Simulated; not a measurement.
Initial-state core-level shifts of neutral astatine when its valence configuration changes from [Hg] 6p5. Method: scalar-relativistic Kohn-Sham, PBE, spin-polarised, spherical densities, finite nucleus; open shells are filled with parallel spins first (spin-orbit coupling, left out, can overturn this in heavy ions); Fermi nuclear charge, rms radius 5.5391 fm; computed with a radial shooting solver on a logarithmic mesh with Libxc functionals. Shifts are changes of the shell-averaged eigenvalues in eV (positive: less bound); the change of the density at the nucleus, which sets a Mossbauer isomer shift, is in e/bohr^3, on a base of 3.807e+06.

valence,3s,4s,5s,5p,density at nucleus
[Xe] 4f14 5d9.5 6s2 6p5.5,-3.402,-3.318,-2.982,-2.777,+57.0
[Xe] 4f14 5d9 6s2 6p6,-6.815,-6.641,-5.945,-5.528,+114.7
[Xe] 4f14 5d10 6s1 6p6,-1.734,-1.737,-1.704,-1.680,-454.8
[Xe] 4f14 5d10 6s1.5 6p5.5,-0.872,-0.873,-0.857,-0.845,-225.7
[Xe] 4f13 5d10 6s2 6p6,-26.947,-22.981,-10.973,-9.243,+398.4
[Xe] 4f13.5 5d10 6s2 6p5.5,-13.367,-11.433,-5.478,-4.613,+197.4

Cost: 7 timed runs behind this needed 0.3 to 0.33 s of wall time each (median 0.32 s), on one thread (processor not recorded).
